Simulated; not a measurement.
`C/N=C(\C)[SiH3]`. Charge 0, multiplicity 1. The structure was optimised at the PBE0-D4/def2-TZVP level.

```xyz
14

C    -1.830    0.452    0.922
N    -1.145    0.120   -0.308
C     0.113   -0.069   -0.276
C     0.959    0.028    0.967
Si    0.928   -0.497   -1.923
H    -2.897    0.553    0.727
H    -1.689   -0.318    1.690
H    -1.467    1.398    1.343
H     0.872    1.022    1.418
H     0.625   -0.694    1.719
H     2.014   -0.160    0.761
H    -0.079   -0.543   -3.007
H     1.620   -1.811   -1.802
H     1.975    0.518   -2.231
```

(1) What is the dipole moment at ωB97M-V/def2-TZVPP? (An estimate is asked.)

(2) And with PBE, r2SCAN, B3LYP? (An estimate is asked.)

(3) Give the Mulliken charges with ωB97M-V, r2SCAN, B3LYP in def2-TZVPP. (An estimate is asked.)

## Answers

(1) The calculation gave: 2.12 D, with components (0.77, 0.24, 1.96) D in this frame, pointing from negative to positive charge.

(2) The program gave: PBE 2.11 D, r2SCAN 2.14 D, B3LYP 2.11 D.

(3) Computed: 
| atom | ωB97M-V | r2SCAN | B3LYP |
| --- | --- | --- | --- |
| C1 | -0.25 | -0.04 | -0.17 |
| N2 | -0.21 | -0.25 | -0.20 |
| C3 | -0.03 | 0.00 | -0.03 |
| C4 | -0.33 | -0.16 | -0.27 |
| Si5 | 0.20 | 0.32 | 0.30 |
| H6 | 0.13 | 0.06 | 0.11 |
| H7 | 0.11 | 0.05 | 0.09 |
| H8 | 0.12 | 0.06 | 0.09 |
| H9 | 0.12 | 0.07 | 0.10 |
| H10 | 0.12 | 0.07 | 0.10 |
| H11 | 0.10 | 0.04 | 0.09 |
| H12 | -0.01 | -0.06 | -0.05 |
| H13 | -0.03 | -0.08 | -0.07 |
| H14 | -0.03 | -0.08 | -0.07 |

B3LYP here is the variant with VWN-RPA as its local correlation; programs differ in this.

Wall times of runs on this molecule (14 atoms): PBE0-D4/def2-TZVPP single point, 3.5 s; wB97M-V/def2-TZVPP single point, 14 s; PBE0-D4/def2-TZVP relaxation, 54 s. They ran on 4 threads of Arm Neoverse V1. The hosts were shared, and the program was a development build.
